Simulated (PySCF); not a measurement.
A GIAO shielding run with PySCF (density fitting, non-relativistic, gas phase) on `CN[SiH2]S[C@@H](C)CS`, C4H13NS2Si:

```
$ OMP_NUM_THREADS=1 python probes_run.py task.json out

{"job": {"kind": "nmr", "xc": "PBE0", "basis": "pcSseg-1"}, "charge": 0, "multiplicity": 1}
C     -3.887612     0.549557     0.942818
N     -2.588838     0.938710     0.459079
Si    -1.248042    -0.107361     0.481234
S      0.284154     1.036511    -0.485902
C      1.662907    -0.181389    -0.396021
C      1.713102    -0.991940    -1.681227
C      2.968130     0.562607    -0.164481
S      3.075248     1.285536     1.503980
H     -4.509624     0.111434     0.155470
H     -4.411622     1.411353     1.358868
H     -3.759876    -0.192337     1.727010
H     -2.628292     1.690072    -0.212417
H     -0.839894    -0.365365     1.860795
H     -1.375269    -1.377468    -0.246438
H      1.458566    -0.831743     0.457331
H      0.761579    -1.490566    -1.850220
H      1.913652    -0.335879    -2.525391
H      2.497162    -1.745244    -1.624429
H      3.812374    -0.124441    -0.232704
H      3.090505     1.362994    -0.894414
H      2.002768     2.060663     1.366587
```

Hardware: 1 thread of an Arm Neoverse N1, shared host. The job also computes population analyses, field gradients.

Task: How large is the calculation?

Result: 90 electrons, 222 basis functions and 1217 auxiliary functions.

Task: How long does it take, and how much memory does it need?

Result: 72 s of wall time, with 13 SCF cycles and 5 response iterations; peak memory 1.1 GiB. Times on a shared host scatter by some tens of per cent.
